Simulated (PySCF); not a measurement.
HO (SMILES [OH-]), charge -1, singlet, at a GFN2-xTB geometry.

Input for PySCF:
```python
from pyscf import gto, scf, ci

mol = gto.Mole()
mol.atom = '''
    O    -0.00000000   -0.00000000   -0.10875384
    H     0.00000000    0.00000000    0.87003075
'''
mol.basis = 'cc-pvtz'
mol.charge = -1
mol.verbose = 4
mol.build()

mf = scf.RHF(mol)
mf.kernel()

myci = ci.CISD(mf)
myci.kernel()
print('E(CISD) = %.10f' % myci.e_tot)
mf.analyze()
```

**Question.** Predict the SCF-reference HOMO-LUMO gap from CISD/cc-pVTZ in PySCF.

**Answer.** 13.32 eV. This is the Hartree–Fock orbital gap. The LUMO of this anion lies above zero, so it is unbound, and cc-pVTZ has no diffuse functions: the gap is set largely by the basis and would shrink with diffuse functions.

**Question.** Give the nuclear repulsion energy at the level CISD/cc-pVTZ.

**Answer.** 4.3252 Eh

**Question.** What number of basis functions does CISD/cc-pVTZ give?

**Answer.** 44
